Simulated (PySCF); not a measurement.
Ligands exchanged one at a time, B N(CH3)2-H. Isolated molecules, 0 K electronic values unless said otherwise. One relaxed conformer stands for each flexible species; it need not be the lowest. Strings in code marks are SMILES.

Level of theory: B3LYP-D3(BJ)/def2-TZVP // PBE0-D4/def2-SVP (PySCF). B3LYP has the VWN-RPA correlation part, as in Gaussian. Delta-SCF ions had no search for a lower state. Excitations are Tamm–Dancoff values on a coarser integration grid. The basis has no diffuse functions, so Rydberg states are missing or too high.

| species | LUMO (eV) | brightest of the four lowest singlets (TDA) (eV) | S1 oscillator strength | vertical ionisation energy (Delta-SCF) (eV) |
|---|---|---|---|---|
| 0 of 3 N(CH3)2 replaced by H (`N(C)(C)B(N(C)C)N(C)C`) | 0.50 | 6.09 | [?] | [?] |
| 1 of 3 N(CH3)2 replaced by H (`N(BN(C)C)(C)C` (C–N–B–N torsion -16°, N–B–N–C torsion -16°)) | 0.69 | 6.01 | 0.005 | 7.60 |
| 2 of 3 N(CH3)2 replaced by H (`CN(B)C` (H–B–N–C torsion 0°)) | [?] | 6.88 | 0.324 | 9.55 |
| 3 of 3 N(CH3)2 replaced by H (`B`) | -2.24 | – | – | 13.07 |

What belongs in the gaps?


- 0 of 3 N(CH3)2 replaced by H (`N(C)(C)B(N(C)C)N(C)C`), S1 oscillator strength: 0.006
- 0 of 3 N(CH3)2 replaced by H (`N(C)(C)B(N(C)C)N(C)C`), vertical ionisation energy (Delta-SCF) (eV): 7.46
- 2 of 3 N(CH3)2 replaced by H (`CN(B)C` (H–B–N–C torsion 0°)), LUMO (eV): -0.11
